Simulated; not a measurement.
Ionisation ladder of thorium, from Th I to Th XXII. Each ion is in the ground configuration listed by NIST, and IE = E(next ion) - E(this ion). Calculated with a radial shooting solver on a logarithmic mesh with Libxc functionals: scalar-relativistic Kohn-Sham, LDA (Slater exchange, VWN5 correlation), spin-polarised, spherical densities, finite nucleus; open shells are filled with parallel spins first (spin-orbit coupling, left out, can overturn this in heavy ions); Fermi nuclear charge, rms radius 5.7848 fm.

species,configuration,E (hartree),"IE, Delta-SCF (eV)",-e(HOMO) (eV),HOMO,"IE, NIST (eV)",kind,error (eV)
Th I,[Rn] 6d2 7s2,-26420.2164,6.623,3.529,6d up,6.307,exp.,+0.316
Th II,[Rn] 6d1 7s2,-26419.9730,11.999,9.902,6d up,12.1,exp.,-0.101
Th III,[Rn] 5f1 6d1,-26419.5320,17.994,14.263,5f up,18.32,semi-emp.,-0.326
Th IV,[Rn] 5f1,-26418.8708,29.683,23.183,5f up,28.65,exp.,+1.035
Th V,[Rn],-26417.7799,61.088,55.287,6p,58,theory,+3.088
Th VI,[Hg] 6p5,-26415.5350,72.964,67.019,6p down,69,theory,+3.864
Th VII,[Hg] 6p4,-26412.8536,85.061,79.035,6p down,82,theory,+3.061
Th VIII,[Hg] 6p3,-26409.7276,100.39,93.971,6p up,95,theory,+5.4
Th IX,[Hg] 6p2,-26406.0385,113.47,106.96,6p up,118,theory,-4.5
Th X,[Hg] 6p1,-26401.8685,126.66,120.13,6p up,133,theory,-6.3
Th XI,[Hg],-26397.2139,169.42,161.90,6s,165,theory,+4.4
Th XII,[Xe] 4f14 5d10 6s1,-26390.9877,186.16,178.52,6s up,181,theory,+5.2
Th XIII,[Xe] 4f14 5d10,-26384.1463,265.68,253.89,5d,262,theory,+3.7
Th XIV,[Xe] 4f14 5d9,-26374.3829,289.83,277.85,5d down,285,theory,+4.8
Th XV,[Xe] 4f14 5d8,-26363.7319,314.38,302.22,5d down,310,theory,+4.4
Th XVI,[Xe] 4f14 5d7,-26352.1784,339.31,326.98,5d down,336,theory,+3.3
Th XVII,[Xe] 4f14 5d6,-26339.7092,364.54,352.08,5d down,362,theory,+2.5
Th XVIII,[Xe] 4f14 5d5,-26326.3128,396.57,383.62,5d up,389,theory,+7.6
Th XIX,[Xe] 4f14 5d4,-26311.7391,423.16,410.05,5d up,424,theory,-0.8
Th XX,[Xe] 4f14 5d3,-26296.1884,450.09,436.82,5d up,451,theory,-0.9
Th XXI,[Xe] 4f14 5d2,-26279.6481,477.32,463.93,5d up,480,theory,-2.7
Th XXII,[Xe] 4f14 5d1,-26262.1068,504.81,491.31,5d up,508,theory,-3.2

Reference values: NIST Atomic Spectra Database (exp. = measured, semi-emp. = semi-empirical, theory = theoretical value adopted there). Errors are taken from the NIST values before rounding. The ionisation energy per charge of the ion left behind rises most, in proportion, at Th V ([Rn]), from 7.421 to 12.218 eV. Against the entries that are not theoretical the mean signed error is +1.5 % and the largest +5.0 %. Open shells are spherical and high-spin; term and fine-structure splittings are not resolved. Spin-orbit splitting is averaged out at the scalar-relativistic level.

Timing: 23 timed runs behind this needed 0.27 to 3.9 s of wall time each (median 0.29 s), on one thread (processor not recorded).
